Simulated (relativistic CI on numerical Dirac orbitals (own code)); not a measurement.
**Slater and spin-orbit integrals, Md XII**

Computed by Dirac-Coulomb-Breit CI, orbitals from a KLI potential per configuration, model QED, unscaled Slater integrals (own radial code, finite nucleus).

Slater integrals F^k, G^k are unscaled and averaged over j, outside the closed core [Xe] 4f14 5d10; ζ comes from projecting the Hamiltonian with its Breit term on Σ l·s of the shell.

- 5f⁴6s²6p⁶: F^2(5f,5f) = 119570, F^4(5f,5f) = 80209, F^6(5f,5f) = 59766, ζ(5f) = 6881.6 cm⁻¹; <r>(5f) = 0.854, <r^2>(5f) = 0.8379 (bohr units).
- 5f⁵6s²6p⁵: F^2(5f,5f) = 118410, F^4(5f,5f) = 79360, F^6(5f,5f) = 59097, ζ(5f) = 6612.4, F^2(5f,6p) = 77958, G^2(5f,6p) = 40668, G^4(5f,6p) = 32545, ζ(6p) = 143020 cm⁻¹; <r>(5f) = 0.8621, <r^2>(5f) = 0.8543, <r>(6p) = 1.265, <r^2>(6p) = 1.779 (bohr units).
- 5f⁵6s6p⁶: F^2(5f,5f) = 118780, F^4(5f,5f) = 79631, F^6(5f,5f) = 59311, ζ(5f) = 6762.9, G^3(5f,6s) = 52969 cm⁻¹; <r>(5f) = 0.8595, <r^2>(5f) = 0.8491, <r>(6s) = 1.1, <r^2>(6s) = 1.343 (bohr units).

In this model ζ of a weakly bound d, f or g electron outside closed shells comes out too small, for d by up to a factor of two or three and at times with the wrong sign; that of an outer p electron is too small as well.

Averages of the first 7 configurations, taken without configuration mixing, which lowers the lowest level and can move excited configurations by several eV; other configurations of the list can lie among them:

```
Configuration  Parity  States  Average energy above the lowest level (eV)
    5f⁴6s²6p⁶    even    1001                                        26.9
    5f⁵6s²6p⁵    even   12012                                        22.9
     5f⁵6s6p⁶     odd    4004                                        74.8
  5f³6s²6p⁶6d     odd    3640                                        86.6
  5f³6s²6p⁶5g     odd    6552                                       145.4
  5f³6s²6p⁶7s     odd     728                                       109.2
5f²6s²6p⁶6d7s    even    1820                                       174.1
```

Cost: the run behind this took 3.3 s on one thread (processor not recorded).
